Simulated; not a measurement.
Results of a calculation; reference values are marked as such.
Excited configurations of neutral astatine: one electron is placed in a higher orbital outside [Hg] 6p4. The ground configuration is [Hg] 6p5. Level of theory: Dirac Kohn-Sham, PBE, spin-unpolarised, spherical densities, finite nucleus; open shells fill j = l - 1/2 first; Fermi nuclear charge, rms radius 5.5391 fm (a radial shooting solver on a logarithmic mesh with Libxc functionals). Excitation = E - E(ground); binding = E(ion) - E, where the ion is the core of charge +1; n* = 1/sqrt(2 binding) in atomic units, and the quantum defect is n - n*.

5f5/2: excitation (eV) 8.543; binding (eV) 0.916; n* 3.853; quantum defect 1.147; eigenvalue (eV) -0.431; <r> (bohr) 17.12
6d3/2: excitation (eV) 7.470; binding (eV) 1.990; n* 2.615; quantum defect 3.385; eigenvalue (eV) -0.642; <r> (bohr) 7.639
6f5/2: excitation (eV) 8.822; binding (eV) 0.638; n* 4.618; quantum defect 1.382; eigenvalue (eV) -0.366; <r> (bohr) 28.81
7s1/2: excitation (eV) 5.783; binding (eV) 3.677; n* 1.924; quantum defect 5.076; eigenvalue (eV) -2.009; <r> (bohr) 5.996
7d3/2: excitation (eV) 8.242; binding (eV) 1.218; n* 3.342; quantum defect 3.658; eigenvalue (eV) -0.656; <r> (bohr) 15.17
7f5/2: excitation (eV) 8.996; binding (eV) 0.463; n* 5.419; quantum defect 1.581; eigenvalue (eV) -0.288; <r> (bohr) 43.05

The Delta-SCF ionisation energy is 9.460 eV (NIST Atomic Spectra Database: 9.318 eV, measured). Self-interaction in the functional shifts the binding energies and quantum defects, so they are the method's values and not measured ones. Spin polarisation and multiplet splitting are left out, so open shells lie too high by an amount that depends on their filling.

Beside tabulated values, note that spin-unpolarised runs miss the spin-polarisation part of the exchange energy of open shells.

Run times: 8 timed runs behind this took 0.18 to 0.45 s of wall time each (median 0.22 s), on one thread (processor not recorded).
